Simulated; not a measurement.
A set of 12 reactions (redistribution), with CCSD(T)/CBS values in kJ/mol:

| reaction | ΔE |
| --- | --- |
| `[F][Cd][F]` + `CC[BH][AlH2]` → `C[CH2][Cd][F]` + `F[BH][AlH2]` | -91.2 |
| `C[SiH2][SiH]1C=N1` + `[SiH3]NC=S` → `C[SiH2]NC=S` + `[SiH3][SiH]1C=N1` | -16.9 |
| `[AlH2][O][SnH2][SiH3]` + `CCN[SiH3]` → `[SiH3][NH][SnH2][SiH3]` + `CC[O][AlH2]` | 39.2 |
| `C[BH][GeH2][F]` + `FBS` → `F[BH][GeH2][F]` + `CBS` | -3.1 |
| `NB[SiH2]N` + `ClB1[SiH2]S1` → `NB[SiH2]Cl` + `NB1[SiH2]S1` | -91.6 |
| `[CH3][Al]([CH3])[NH2]` + `O[SiH](O)Br` → `[CH3][Al]([NH2])[Br]` + `C[SiH](O)O` | -74.3 |
| `F[SiH2]N[SiH2][SiH3]` + `BB(O)S` → `OB(S)[SiH2][SiH3]` + `BN[SiH2]F` | -98.9 |
| `[OH][AlH][SbH][Cl]` + `O[SiH3]` → `[SiH3][SbH][Cl]` + `[OH][AlH][OH]` | -28.3 |
| `[NH2][In]([NH2])[SH]` + `C[O][AlH][CH2]Cl` → `C[O][In]([NH2])[SH]` + `[NH2][AlH][CH2]Cl` | 24.6 |
| `O[SiH2][SiH](F)Cl` + `OC([SiH3])Cl` → `O[SiH2][SiH](Cl)Cl` + `OC(F)[SiH3]` | 49.2 |
| `FB(Cl)Br` + `[SH][GeH2][Cl]` → `FBBr` + `[SH][GeH]([Cl])[Cl]` | 4.1 |
| `B[SiH2]O` + `C[O][Mg][Br]` → `B[SiH](O)OC` + `[MgH][Br]` | 7.4 |

Program: an electronic-structure code. Geometries: PBE0-D4/def2-TZVP. ΔE: electronic, gas phase. CBS: MP2 limit from def2 TZ/QZ plus the TZ coupled-cluster correction, frozen cores. This one scheme is used for every species. Functionals use def2-TZVPP. B3LYP here is the variant with VWN-RPA as its local correlation; programs differ in this. Elements past krypton have def2 core potentials. For Br, Cd, Ge, In, Mg, Sb, Sn outer-core shells are correlated without core-valence functions, which leaves a few kJ/mol of doubt a bond. Scalar relativity is left out up to krypton. One conformer a species, not always the lowest. Close contacts that the SMILES don't draw, and that count in the energies: Cl···Al 2.55 Å in `C[O][AlH][CH2]Cl`; Cl···Al 2.70 Å in `[NH2][AlH][CH2]Cl`.

**Question.** Give the mean, mean absolute and largest difference (level minus CCSD(T)/CBS, kJ/mol) for: r2SCAN-D4, PBE0-D4, ωB97X-V, ωB97M-V, B2PLYP, PBE, PBE0, B3LYP, HF/def2-TZVPP, SCS-MP2/def2-TZVPP, CCSD(T)/def2-TZVPP, MP2/def2-QZVPP, SCS-MP2/def2-QZVPP, HF/CBS(def2). (Estimate.)

**Answer.** Computed: 
| level | mean | mean absolute | largest |
| --- | --- | --- | --- |
| r2SCAN-D4 | -1.0 | 2.3 | -6.2 |
| PBE0-D4 | -2.3 | 3.4 | -10.7 |
| ωB97X-V | -1.3 | 2.9 | -9.5 |
| ωB97M-V | -1.8 | 2.9 | -11.9 |
| B2PLYP | -1.2 | 2.2 | -10.0 |
| PBE | -1.8 | 4.5 | -10.4 |
| PBE0 | -1.7 | 3.2 | -10.6 |
| B3LYP | -1.1 | 2.7 | -7.8 |
| HF/def2-TZVPP | 0.1 | 8.2 | 14.7 |
| SCS-MP2/def2-TZVPP | -1.1 | 3.2 | -16.3 |
| CCSD(T)/def2-TZVPP | -1.9 | 3.0 | -11.0 |
| MP2/def2-QZVPP | -0.6 | 2.4 | -15.5 |
| SCS-MP2/def2-QZVPP | 0.3 | 2.5 | -8.2 |
| HF/CBS(def2) | 1.4 | 8.3 | 18.9 |

The largest T1 diagnostic in the set is 0.018, for `[F][Cd][F]` (customary mark 0.02).

CCSD(T)/CBS is a level of theory with its own doubt, and the functionals carry their triple-zeta basis error, so these figures describe this set and don't rank the functionals.

Wall times of runs on species here (3 to 13 atoms): PBE0-D4/def2-TZVPP single point (48 runs), 0.45 to 10 s each on 2 to 4 threads; wB97X-V/def2-TZVPP single point (48 runs), 1.1 to 18 s each on 2 to 4 threads; wB97M-V/def2-TZVPP single point (48 runs), 1.4 to 27 s each on 2 to 4 threads; CCSD(T)/def2-QZVPP single point (5 runs), 2 s to 3.1 min each on 2 to 4 threads, plus one NVIDIA H100 GPU for 3 of the runs; PBE0-D4/def2-TZVP relaxation (48 runs), 2.6 s to 4.9 min each on 2 to 4 threads, plus one NVIDIA H100 GPU for one of the runs; PBE0-D4/def2-TZVP vibrational analysis (39 runs), 11 s to 6.7 min each on 2 to 4 threads, plus one NVIDIA H100 GPU for one of the runs. They ran on various AMD EPYC, Arm Neoverse and Intel Xeon processors (where recorded). Some hosts and some GPUs were shared, and the program was a development build.
